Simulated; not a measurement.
Q: Method: Dirac Kohn-Sham, PBEsol, spin-unpolarised, spherical densities, finite nucleus; open shells fill j = l - 1/2 first; Fermi nuclear charge, rms radius of each element as measured or else 0.836 A^(1/3) + 0.57 fm; computed with a radial shooting solver on a logarithmic mesh with Libxc functionals. Each species is in its NIST ground configuration. Rank Ac+, Pa+, Po+, Ra+, At+, Tl+, Rn+, Th+, Pb+, U+, Fr+, Bi+ by Delta-SCF ionisation energy (eV), largest first.

A: Tl+ 20.838, Fr+ 20.717, Rn+ 19.099, At+ 17.455, Bi+ 16.713, Po+ 15.766, Pb+ 14.860, Pa+ 12.614, Ac+ 11.950, U+ 11.855, Th+ 11.819, Ra+ 10.054.

Timing: 24 timed runs behind this took 0.17 to 0.22 s of wall time each (median 0.19 s), on one thread (processor not recorded).
